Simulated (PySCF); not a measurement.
All of these have the formula C4H7FO2Si. The calculation used TDDFT CAM-B3LYP/def2-SVPD, vertical, gas phase, core orbitals frozen in the response (PySCF 2.14.0, density-fitted response routines). Geometries: GFN2-xTB; one conformer of each isolated species. Triplets are in the Tamm–Dancoff approximation.

A. `FC1=CO[SiH2]OCC1`
B. `CO[C@@]1(F)[SiH2][C@H]1C=O`
C. `CC1=C(O[SiH2]O)[C@H]1F`

Lowest singlet levels (six at most, fewer where fewer were computed) with oscillator strengths:

1. 4.21 eV (f 0.002); 5.50 eV (f 0.061); 6.15 eV (f 0.104); 6.47 eV (f 0.122); 6.81 eV (f 0.015); 6.94 eV (f 0.029); T1 3.66 eV
2. 6.59 eV (f 0.016); 7.06 eV (f 0.121); 7.22 eV (f 0.059); 7.34 eV (f 0.061); 7.55 eV (f 0.003); 7.75 eV (f 0.106); T1 5.01 eV
3. 6.05 eV (f 0.027); 6.58 eV (f 0.043); 6.73 eV (f 0.184); 6.98 eV (f 0.007); 7.27 eV (f 0.003); 7.47 eV (f 0.015); T1 4.11 eV

Problem. Which spectrum belongs to which structure?

Solution. 1 = B, 2 = C, 3 = A.
- A: S1 at 6.05 eV, HOMO→LUMO (81%); Löwdin shares by element: HOMO carbon 52% or more, oxygen 20% or more, fluorine 12% (atoms not listed hold the other 16%); LUMO carbon 27% or more, silicon 25% (atoms not listed hold the other 48%); HOMO -7.99 and LUMO 0.98 eV.
- B: S1 at 4.21 eV, HOMO→LUMO (49%), HOMO-1→LUMO (29%); Löwdin shares by element: HOMO carbon 30% or more, oxygen 21% or more, silicon 16% (atoms not listed hold the other 33%); LUMO carbon 32% or more, silicon 24%, oxygen 17% or more (atoms not listed hold the other 27%); HOMO -8.58 and LUMO -0.23 eV.
- C: S1 at 6.59 eV, HOMO→LUMO (86%); Löwdin shares by element: HOMO carbon 58% or more, oxygen 18% or more (atoms not listed hold the other 24%); LUMO silicon 28%, carbon 19% or more, oxygen 8% or more (atoms not listed hold the other 44%); HOMO -8.63 and LUMO 0.92 eV.

Cost: 3 timed runs behind this (TDDFT CAM-B3LYP/def2-SVPD; inputs of 15 atoms) took 65 s to 1.7 min of wall time each, on one thread of various AMD EPYC and Arm Neoverse processors. The hosts were shared with other jobs.
